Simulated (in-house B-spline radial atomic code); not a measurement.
Binding energies in At3+

NIST's tabulated ground configuration is [Xe] 4f14 5d10 6s2 6p2; each binding energy is the energy of the ion with one electron taken from that subshell, relaxed, less that of the parent. Computed with an all-electron radial atomic-structure program (B-spline basis): Dirac-Hartree-Fock, average of configuration, Fermi nucleus of rms radius 5.53912 fm. Energies include first-order Breit, QED and recoil terms.

```csv
subshell,X-ray name,binding energy (eV),-ε (eV),relaxation (eV)
3s,M1,4359.7,4407.0,31.9
3d3/2,M4,2943.3,2983.0,34.1
3d5/2,M5,2822.2,2859.2,33.2
4s,N1,1085.5,1102.5,13.5
4d3/2,N4,571.1,584.0,12.2
4d5/2,N5,543.7,555.7,11.7
4f5/2,N6,245.6,257.3,12.0
4f7/2,N7,239.3,250.6,11.8
5s,O1,238.4,243.0,3.9
5d3/2,O4,79.76,82.14,2.38
5d5/2,O5,75.83,77.97,2.21
6s,P1,51.31,51.89,0.47
6p,-,36.67,36.97,0.27
```

Relaxation = -ε minus the binding energy without Breit, QED and recoil terms.

Emission lines follow as differences of binding energies, with λ = 12398.42 eV·Å / E:

```tsv
line	holes	energy (eV)	wavelength (Å)
M5-N7	3d5/2 → 4f7/2	2582.9	4.8002
M4-N6	3d3/2 → 4f5/2	2697.7	4.5959
```

Q: What does it cost to remove both a 4f5/2 and a 5d5/2 electron?

A: 341.47 eV, which is 20.08 eV more than the two single binding energies together.

Q: What does it cost to remove both a 4s and a 4d5/2 electron?

A: 1664.9 eV, which is 35.68 eV more than the two single binding energies together.

Run times: 36 timed runs behind this needed 1.5 to 1.9 s of wall time each (median 1.6 s), on one thread (processor not recorded).
